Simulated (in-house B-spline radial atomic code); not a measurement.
## Ionising U with different functionals

Computed with an all-electron radial atomic-structure program (B-spline basis): four-component Dirac-Coulomb Hamiltonian, Fermi nucleus of rms radius 5.8571 fm, spin-restricted, spherical fractional occupations for the functionals, and exact exchange of hybrids averaged over the configuration. The ionisation energy is the difference of two self-consistent energies, [Rn] 5f3 6d1 7s2 → [Rn] 5f3 7s2, without Breit or QED terms; ε is the level of the shell that loses the electron (mean over j). The electron is taken from both j subshells in proportion to 2j + 1, so the result is a j average, not the step between ground levels.

```
   method                    rung  ΔSCF (eV)  -ε(6d) (eV)
BHandHLYP           global hybrid          ?            ?
    B97-1           global hybrid       5.28         2.97
     PBE0           global hybrid          ?            ?
    HSE06  range-separated hybrid       5.41         2.84
```

(1) What does PBE0 give?

(2) What does BHandHLYP give?

(3) Among the functionals, which spreads more, the ΔSCF values or the orbital energies?

(4) How do they compare with the NIST value?

Answers

(1) ΔSCF 5.38 eV, and -ε(6d) = 3.20 eV.

(2) ΔSCF 5.19 eV, and -ε(6d) = 3.91 eV.

(3) The orbital energies: ΔSCF values span about 0.22 eV and the orbital energies 1.06 eV; here energy differences depend much less on the functional than eigenvalues do.

(4) NIST lists 6.194 eV (measured, ground level to ground level). Errors run from -1.01 to -0.78 eV. The correlated functionals all miss on the same side by more than they spread, so the cause is common to them (Breit-QED terms, spin polarisation, the choice among j levels, multiplet and fine-structure energies, or a listed next ion that isn't the cheapest removal here) and closeness doesn't rank the functionals.

Timing: 4 timed runs behind this took 2.8 to 8.6 s of wall time each, on one thread (processor not recorded).
